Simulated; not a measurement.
A nudged elastic band was laid between two geometries of C$_{2}$HFTe (5 atoms, charge 0, multiplicity 1).

Method: RKS PBE0-D4/def2-SVP.

- movable images: 5
- climbing image: yes
- spring: 5.0 eV/Å²
- optimiser: quadratic models (default)
- start path: through a guess of the saddle point
- force threshold: 0.03 eV/Å
- iteration limit: 60
- end points: relaxed

Image 0:

```xyz
5
Properties=species:S:1:pos:R:3
F 1.795 -1.353 1.350
C 0.855 -0.818 0.682
C -0.036 -0.301 0.046
Te -1.604 0.432 -1.025
H -0.960 1.968 -1.095
```

Image 6:

```xyz
5
Properties=species:S:1:pos:R:3
F 1.682 -1.016 1.194
C 0.715 -0.551 0.530
C -0.197 -0.028 -0.119
Te -1.958 0.421 -1.217
H -0.193 1.100 -0.430
```

What changes between the two ends?

Bonds formed: C3–H5.

What energy profile does the band end with?

The run converged. The highest image is number 5 of 0 to 6, 31.9 kcal/mol above the first end and 1.3 kcal/mol above the last; the last end lies 30.6 kcal/mol above the first. A vibrational analysis at the climbing image gives one clearly imaginary mode, 943i cm⁻¹: a first-order saddle point.

| image | path coordinate (Å) | energy (kcal/mol) | C3–H5 (Å) |
| --- | --- | --- | --- |
| 0 | 0.00 | 0.0 | 2.70 |
| 1 | 0.32 | 0.8 | 2.62 |
| 2 | 0.63 | 3.4 | 2.47 |
| 3 | 0.95 | 10.7 | 2.16 |
| 4 | 1.27 | 23.8 | 1.77 |
| 5 | 1.59 | 31.9 | 1.38 |
| 6 | 1.85 | 30.6 | 1.17 |

What is the geometry of the highest image?


```xyz
5
Properties=species:S:1:pos:R:3
F 1.720 -1.008 1.213
C 0.718 -0.603 0.547
C -0.223 -0.160 -0.097
Te -1.861 0.540 -1.197
H -0.304 1.157 -0.507
```

What are the harmonic wavenumbers there?

943i, 169, 184, 342, 374, 408, 1168, 1795, 2317 cm⁻¹.

The band took 10 iterations and roughly 2.5 core-minutes.

The run took 2.5 min on 1 thread of Arm Neoverse V1, on a shared host, peak memory 0.28 GiB.
